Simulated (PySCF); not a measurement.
Ligands exchanged one at a time, Ge OCH3-SH. Gas-phase values, no solvent. One relaxed conformer stands for each flexible species; it need not be the lowest. Strings in code marks are SMILES.

The HOMO–LUMO gap from two functionals at the same geometries (PBE0-D4/def2-SVP), both in PySCF: PBE-D3(BJ)/def2-TZVP and B3LYP-D3(BJ)/def2-TZVP. B3LYP has the VWN-RPA correlation part, as in Gaussian. 

```
species                                                  PBE-D3(BJ)/def2-TZVP (eV)  B3LYP-D3(BJ)/def2-TZVP (eV)
-------------------------------------------------------  -------------------------  ---------------------------
0 of 4 OCH3 replaced by SH                                                    5.61                         7.75
1 of 4 OCH3 replaced by SH (`C[O][Ge]([SH])([O]C)[O]C`)                       5.29                         7.11
2 of 4 OCH3 replaced by SH                                                    4.92                         6.67
3 of 4 OCH3 replaced by SH (`[SH][Ge]([SH])([O]C)[SH]`)                       4.31                         5.95
4 of 4 OCH3 replaced by SH (`[SH][Ge]([SH])([SH])[SH]`)                       4.09                         5.71
```

Over these rows, drawn at random from the members with no instability flagged (it was tested for open shells, ions and some series alone), PBE minus B3LYP-D3(BJ): mean -1.79 eV, from -2.13 eV to -1.62 eV.
